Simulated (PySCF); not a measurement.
Cl2FGaH2S, neutral, multiplicity 1. Atoms are numbered in the order given.

```xyz
7

Ga     0.2685    -0.2734     0.0000
F     -0.1983    -1.9732     0.0000
Cl     0.9727     0.5182    -1.8764
Cl     0.9727     0.5182     1.8764
S     -2.1582     0.5735     0.0000
H     -2.5393    -0.2799     0.9813
H     -2.5393    -0.2799    -0.9813
```
Charge 0, spin multiplicity 1.

Coordinates come from a B3LYP-D3(BJ)/def2-SVP optimisation. A frequency run showed that this geometry is not a minimum. The structure was generated by enumeration; whether it is a known compound was not checked.

Method: B3LYP/pcSseg-1 (PySCF).

GIAO shieldings, no solvent; atoms alike by connectivity are averaged. δ = σ(ref) − σ: ¹⁹F against CFCl3 (σ = 161.7 ppm); ³⁵Cl against HCl (σ = 933.3 ppm); ³³S against H2S (σ = 695.8 ppm); ¹H against TMS (σ = 31.68 ppm), references at their B3LYP-D3(BJ)/def2-TZVP geometries, non-relativistic (without spin–orbit terms, shifts of atoms bonded to Cl or Br come out too high).

| nucleus | atoms | count | δ (ppm) |
|---|---|---|---|
| ¹⁹F | F2 | 1 | -131.4 |
| ³⁵Cl | Cl3, Cl4 | 2 | 38.5 |
| ³³S | S5 | 1 | 70.6 |
| ¹H | H6, H7 | 2 | 3.06 |
